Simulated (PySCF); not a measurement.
A GIAO shielding run with PySCF 2.14.0 with density-fitted response routines (density fitting, non-relativistic, gas phase) on `[SiH3][SiH2]N[Si@H]1CN[SiH2]1`, CH12N2Si4:

```
$ OMP_NUM_THREADS=1 python probes_run.py task.json out

{"job": {"kind": "nmr", "xc": "PBE0", "basis": "pcSseg-1"}, "charge": 0, "multiplicity": 1}
Si     3.799111     0.108295    -0.730459
Si     2.089249     0.283033     0.801689
N      0.606131     0.250350    -0.097851
Si    -0.991954     0.580098     0.491095
C     -2.272210     0.493581    -0.944206
N     -3.138651    -0.505347    -0.333120
Si    -2.468793    -1.081404     1.141746
H      3.549712    -0.903442    -1.767860
H      4.080109     1.350055    -1.458525
H      5.059367    -0.279413    -0.089542
H      2.069060    -0.789284     1.816176
H      2.033074     1.536097     1.562875
H      0.636977    -0.268496    -0.961159
H     -0.905673     1.912748     1.101096
H     -1.877940     0.150262    -1.907589
H     -2.819838     1.420690    -1.135587
H     -3.940380    -0.811711    -0.859209
H     -2.100262    -2.511472     1.107449
H     -3.416893    -0.925388     2.255518
```

Hardware: 1 thread of an Intel Xeon, shared host. The job also computes population analyses, field gradients, ring-centre shieldings.

Problem. How large is the calculation?

Solution. 88 electrons, 207 basis functions and 1163 auxiliary functions.

Problem. How long does it take, and how much memory does it need?

Solution. 2.2 min of wall time, with 13 SCF cycles and 4 response iterations; peak memory 0.94 GiB. Times on a shared host scatter by some tens of per cent.
